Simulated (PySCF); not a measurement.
Input for PySCF:
```python
from pyscf import gto, scf, dft
import numpy

mol = gto.M(
    atom='''
F    -0.021022    1.090998   -0.294972
O     0.159189    0.002840    0.494662
F    -0.050006   -1.095741   -0.273088
H    -0.634258    0.019968    1.155242
''',
    basis='6-311++g**',
    charge=1,
    spin=0,
    verbose=4,
)
print('smallest overlap eigenvalue', numpy.linalg.eigvalsh(mol.intor('int1e_ovlp'))[0])

mf = dft.RKS(mol)
mf.xc = 'pbe0'
mf = mf.density_fit(auxbasis='def2-universal-jkfit')
mf.kernel()
```

Problem. Give the number of basis functions at the level DF-PBE0/6-311++G** (PySCF).

Solution. 73

Problem. What total energy does DF-PBE0/6-311++G** give?

Solution. -274.6504 Eh

Problem. What is the computed HOMO-LUMO gap (DF-PBE0/6-311++G**)?

Solution. 8.66 eV

Problem. Estimate the Mulliken (on the basis functions themselves) charges in atom order that DF-PBE0/6-311++G** returns for this input.

Solution. F1 0.28, O2 -0.02, F3 0.28, H4 0.45
